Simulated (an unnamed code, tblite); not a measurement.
Forces on Cu(THT)(NH2) (C4H10CuNS) at its PBE0-D4/def2-SVP geometry. The state is a singlet with charge 0.

The xTB rows come from tblite.

GFN1-xTB (tblite), largest force 1.13 eV/Å:

```xyz
17
positions Å, forces eV/Å
Cu   -0.202    1.165   -1.806   -0.062   -0.348    0.119
S    -0.749   -0.823   -1.012    0.012   -0.543    0.602
C    -1.437   -0.363    0.643   -0.038    0.078   -0.363
C    -0.394   -0.778    1.678   -0.275   -0.094    0.325
C     0.978   -0.676    1.022    0.401    0.154    0.011
C     0.854   -1.387   -0.314   -0.100   -0.190   -0.364
H    -2.400   -0.875    0.774    0.318    0.070   -0.037
H    -1.613    0.721    0.635    0.040   -0.241    0.160
H    -0.474   -0.152    2.580    0.076   -0.068   -0.254
H    -0.574   -1.820    1.989    0.035    0.207   -0.107
H     1.243    0.381    0.848   -0.097   -0.209    0.058
H     1.770   -1.125    1.642   -0.250    0.050   -0.120
H     1.646   -1.137   -1.032   -0.153   -0.047    0.300
H     0.811   -2.481   -0.195   -0.003    0.311    0.004
N     0.408    2.769   -2.423   -0.810    0.772   -0.125
H     0.224    3.527   -1.760    0.385   -0.048   -0.358
H    -0.089    3.055   -3.271    0.521    0.147    0.149
```

GFN2-xTB (tblite), largest force 0.62 eV/Å:

```
Cu 0.102 -0.071 -0.052
S -0.006 0.052 -0.031
C -0.162 0.170 0.114
C -0.187 -0.179 0.361
C 0.322 0.225 0.053
C 0.242 -0.191 -0.137
H 0.315 0.091 -0.061
H 0.087 -0.295 0.044
H 0.062 -0.124 -0.313
H 0.059 0.260 -0.141
H -0.122 -0.256 0.041
H -0.284 0.091 -0.186
H -0.227 -0.050 0.264
H -0.081 0.324 -0.023
N -0.597 0.130 0.104
H 0.202 -0.121 -0.172
H 0.276 -0.057 0.134
```

r2SCAN-D4/def2-TZVP (unnamed code), largest force 0.58 eV/Å:

```
Cu -0.125 -0.273 0.054
S 0.149 0.506 -0.240
C -0.376 0.159 0.092
C -0.061 -0.140 0.341
C 0.284 0.182 0.107
C 0.245 -0.302 -0.148
H 0.250 0.118 -0.030
H 0.068 -0.274 -0.004
H 0.020 -0.129 -0.218
H 0.047 0.219 -0.085
H -0.078 -0.229 0.029
H -0.189 0.079 -0.136
H -0.217 -0.045 0.187
H 0.012 0.252 0.000
N -0.207 0.129 0.018
H 0.070 -0.151 -0.079
H 0.108 -0.102 0.112
```

Wall time with 17 atoms in the input: r2SCAN-D4/def2-TZVP single point in the unnamed code, 13 s on 4 threads, on Arm Neoverse V1. The hosts were shared, and the unnamed code was a development build.
